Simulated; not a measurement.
Values are calculated unless marked as measured or tabulated.
Cm V, 92 electrons, occupied as [Rn] 5f(5/2: 6, 7/2: 0).

Code: a radial shooting solver on a logarithmic mesh with Libxc functionals. Model: Dirac Kohn-Sham, BLYP, spin-unpolarised, spherical densities, finite nucleus; Fermi nuclear charge, rms radius 5.8153 fm.

Energy parts (eV):
part                       energy
total                  -852753.09
kinetic                1068355.56
electron-nucleus      -2219105.40
Hartree                 312097.90
exchange-correlation    -14101.15

Orbitals (lengths in bohr, moments of r in powers of bohr; <r^-3> diverges for s and p1/2):
| orbital | occ. | eigenvalue (eV) | <r^-3> |
|---|---|---|---|
| 1s1/2 | 2 | -128411.7 | - |
| 2s1/2 | 2 | -24414.75 | - |
| 2p1/2 | 2 | -23610.10 | - |
| 2p3/2 | 4 | -18870.01 | 41300 |
| 3s1/2 | 2 | -6279.704 | - |
| 3p1/2 | 2 | -5905.758 | - |
| 3p3/2 | 4 | -4801.463 | 10440 |
| 3d3/2 | 4 | -4206.241 | 1866 |
| 3d5/2 | 6 | -3987.713 | 1399 |
| 4s1/2 | 2 | -1671.498 | - |
| 4p1/2 | 2 | -1499.358 | - |
| 4p3/2 | 4 | -1205.235 | 2820 |
| 4d3/2 | 4 | -930.7989 | 477.6 |
| 4d5/2 | 6 | -877.5013 | 347.9 |
| 4f5/2 | 6 | -516.1389 | 88.22 |
| 4f7/2 | 8 | -501.7477 | 82.08 |
| 5s1/2 | 2 | -411.6415 | - |
| 5p1/2 | 2 | -342.3157 | - |
| 5p3/2 | 4 | -268.8856 | 701.3 |
| 5d3/2 | 4 | -166.7693 | 100.5 |
| 5d5/2 | 6 | -155.7611 | 72.08 |
| 5f5/2 | 6 | -46.0584 | 9.763 |
| 5f7/2 | 0 | -44.5404 | 8.887 |
| 6s1/2 | 2 | -93.8097 | - |
| 6p1/2 | 2 | -72.6301 | - |
| 6p3/2 | 4 | -59.6248 | 120.1 |

The highest occupied level is 5f5/2 at -46.058 eV. The density falls to 0.001 e/bohr^3 at r = 3.31 bohr. For comparison, the ionisation energy in NIST's Atomic Spectra Database is 51 eV (theoretical). In exact Kohn-Sham theory the highest level is minus the ionisation energy, but local and semilocal functionals leave it too shallow, through self-interaction and a potential that decays too fast; potentials with the right tail come closer. The electron density at the nucleus is 8.674e+06 e/bohr^3. Summed over all electrons, <r^2> = 46.23 bohr^2, which gives a Langevin (diamagnetic) susceptibility term of -36.6 x 10^-6 cm^3/mol.

Beside tabulated values, note that spin-unpolarised runs miss the spin-polarisation part of the exchange energy of open shells.

Run time: the calculation behind this took 0.24 s (wall time) on one thread (processor not recorded).
